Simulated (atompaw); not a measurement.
palladium (Pd) PAW (atompaw): all-electron and pseudo phase curves

palladium (Pd), PAW, made with atompaw 4.2.0.5 (PBE, scalar-relativistic). Core [Ar] 3d10, reference 4s2 4p6 4d10 5s0 5p0. Waves: 4s (bound): rc 1.60 bohr; 5s (bound, empty): rc 1.75 bohr; 4p (bound): rc 1.20 bohr; 5p (bound, empty): rc 1.75 bohr; 4d (bound): rc 1.65 bohr; 4d channel at 2.2 Ry: rc 1.75 bohr. Local part: bessel scheme, radius 1.65 bohr. Core correction: smooth core density matched at 1.35 bohr. Augmentation charge: sinc compensation charge, radius 1.40 bohr; PAW radius 1.75 bohr; waves and projectors: custom rrkj gramschmidtortho.

The phase is arctan(r·u′/u) with u = r·R(r), unwrapped; energies in Ry, scanned from -8 to 5 Ry. A pole is an energy at which the radial function vanishes at the test radius. The pseudo phase is shifted by a multiple of π to meet the all-electron one at the reference energy, and phase errors are pseudo minus all-electron; the curves can meet again beyond the range given. Levels narrower than the energy grid can be missing from the lists of poles.

| channel | radius (bohr) | reference energy (Ry) | poles, all-electron | poles, pseudo | unbroken range about the reference energy with phases within 0.05 rad | phase error 1 Ry above the reference energy (rad) |
| --- | --- | --- | --- | --- | --- | --- |
| s | 1.75 | -0.24 | -5.86 | -5.86 | below 2.2 | -0.002 |
| p | 1.75 | -0.02 | -3.05 | -3.05 | below 3.8 | +0.000 |
| d | 1.75 | -0.30 | 1.40 | 1.40 | the whole range | -0.000 |

Phases in the p channel:

| E (Ry) | all-electron | pseudo |
| --- | --- | --- |
| -8.00 | 1.326 | 1.327 |
| -7.52 | 1.311 | 1.312 |
| -7.04 | 1.292 | 1.293 |
| -6.56 | 1.267 | 1.268 |
| -6.08 | 1.232 | 1.233 |
| -5.60 | 1.175 | 1.177 |
| -5.12 | 1.068 | 1.069 |
| -4.64 | 0.776 | 0.778 |
| -4.16 | -0.418 | -0.416 |
| -3.68 | -1.313 | -1.313 |
| -3.20 | -1.535 | -1.534 |
| -2.72 | -1.629 | -1.629 |
| -2.24 | -1.685 | -1.685 |
| -1.76 | -1.726 | -1.726 |
| -1.28 | -1.760 | -1.760 |
| -0.80 | -1.792 | -1.792 |
| -0.32 | -1.824 | -1.824 |
| 0.16 | -1.858 | -1.858 |
| 0.64 | -1.897 | -1.897 |
| 1.12 | -1.944 | -1.943 |
| 1.60 | -2.002 | -2.001 |
| 2.08 | -2.079 | -2.076 |
| 2.56 | -2.186 | -2.179 |
| 3.04 | -2.342 | -2.326 |
| 3.52 | -2.582 | -2.547 |
| 4.00 | -2.939 | -2.872 |
| 4.48 | -3.379 | -3.283 |
| 4.96 | -3.767 | -3.670 |

Time and hardware: the atompaw run behind this took 39 s (wall time) on one thread (processor not recorded).
